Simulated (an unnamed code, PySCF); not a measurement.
This unnamed-code input computes a CCSD(T)/cc-pVDZ energy:

Unnamed-code input:
```yaml
crystal:
  periodic: [false, false, false]
  atoms:
    - {symbol: F, position_ang: [0.05224524, -0.11262813, -1.41362780]}
    - {symbol: H, position_ang: [-0.00015039, -0.21968391, -0.48950320]}
    - {symbol: F, position_ang: [-0.05488870, 0.03424499, 1.29652187]}
    - {symbol: H, position_ang: [0.02394154, 0.92513222, 1.54345662]}
basis:
  gaussian:
    orbitals: cc-pVDZ
magnetization: {spin_polarized: false}
correlation: {method: ccsd_t, electrons: outside_noble_gas}
```

Question: Write an input for the same energy in PySCF and say what it gives.

Answer: 
```python
from pyscf import gto, scf, mp, cc as ccmod

mol = gto.M(
    atom='''
    F     0.05224524   -0.11262813   -1.41362780
    H    -0.00015039   -0.21968391   -0.48950320
    F    -0.05488870    0.03424499    1.29652187
    H     0.02394154    0.92513222    1.54345662
    ''',
    basis='cc-pvdz',
    charge=0,
    spin=0,
    verbose=4,
)

mf = scf.RHF(mol)
mf.conv_tol = 1e-10
mf.max_cycle = 100
mf.kernel()
mp2 = mp.MP2(mf, frozen=2).run()
cc = ccmod.CCSD(mf, frozen=2)
cc.max_cycle = 100
cc.kernel()
et = cc.ccsd_t()
print(f'E(CCSD(T)) = {cc.e_tot + et:.9f}')
```
It gives -200.46716 Eh, and the unnamed code -200.46716 Eh, a difference of 0.00 mEh.
